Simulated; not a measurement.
Reactions of C₆H₁₅Ga (`C[CH](C)[GaH][CH](C)C`).

Computed with an electronic-structure code on PBE0-D4/def2-TZVP structures; ΔE is electronic, products minus reactants. CCSD(T)/CBS adds triple-zeta CCSD(T) − MP2 to the extrapolated MP2 energy (def2 sets, frozen cores). This one scheme is used for every species, atoms too. Functionals use def2-TZVPP. No spin–orbit coupling; open shells (•) take unrestricted orbitals. Spin–orbit coupling would lower the free atoms: a little for C; clearly for Ga. def2 core potentials past Kr. Bonds to Ga, Sb, Zr are less sure, by a few kJ/mol each and by 10 to 20 or more in all where they break to atoms, as the def2 sets lack core-valence functions. Scalar relativity is left out up to krypton. One conformer a species, not always the lowest.

```tsv
reaction	CCSD(T)/CBS(def2) (kJ/mol)
`C[CH](C)[GaH][CH](C)C` + `NB(N)O` → `CC(C)OB(N)N` + `C[CH](C)[GaH2]`	46
`C[CH](C)[GaH][CH](C)C` + `[NH2][Ga]([Cl])[Cl]` → `CC(C)[NH][Ga]([Cl])[Cl]` + `C[CH](C)[GaH2]`	36
`C[CH](C)[GaH][CH](C)C` + `C[O][Zr]([NH2])([Cl])[O]C` → `C[O][Zr]([Cl])([NH]C(C)C)[O]C` + `C[CH](C)[GaH2]`	31
`C[CH](C)[GaH][CH](C)C` → `C[CH2][Ga]([CH2]C)[CH2]C`	?
`C[CH](C)[GaH][CH](C)C` + `[SbH3]` → `C[CH](C)[SbH2]` + `C[CH](C)[GaH2]`	3
`C[CH](C)[GaH][CH](C)C` + `CC(C)[Si]F` → `C[CH](C)[Ga]([CH](C)C)[CH](C)C` + `F[SiH]`	25
`C[CH](C)[GaH][CH](C)C` + H₂ → `C[CH](C)[GaH2]` + `CCC`	-40
`C[CH](C)[GaH][CH](C)C` → `C[CH](C)[GaH2]` + `C=CC`	?
`C[CH](C)[GaH][CH](C)C` → 6 C• + Ga• + 15 H•	?
```

Question: Fill in the missing values. (Estimate.)

Answer: Computed: `C[CH](C)[GaH][CH](C)C` → `C[CH2][Ga]([CH2]C)[CH2]C`: -34.9 kJ/mol; `C[CH](C)[GaH][CH](C)C` → `C[CH](C)[GaH2]` + `C=CC`: +115.3 kJ/mol; `C[CH](C)[GaH][CH](C)C` → 6 C• + Ga• + 15 H•: +8261.4 kJ/mol.

Largest T1 diagnostic: 0.016, for `C[O][Zr]([NH2])([Cl])[O]C`.

Wall-clock times of runs on species here (2 to 31 atoms): PBE0-D4/def2-TZVPP single point (17 runs), 0.05 to 19 s each on 2 to 11 threads, plus one NVIDIA H100 GPU for 7 of the runs; PBE0-D4/def2-TZVP vibrational analysis (12 runs), 0.15 s to 4.8 min each on 2 to 4 threads, plus one NVIDIA H100 GPU for 2 of the runs. They ran on various AMD EPYC and Arm Neoverse processors (where recorded). Some hosts and some GPUs were shared, and the program was a development build.
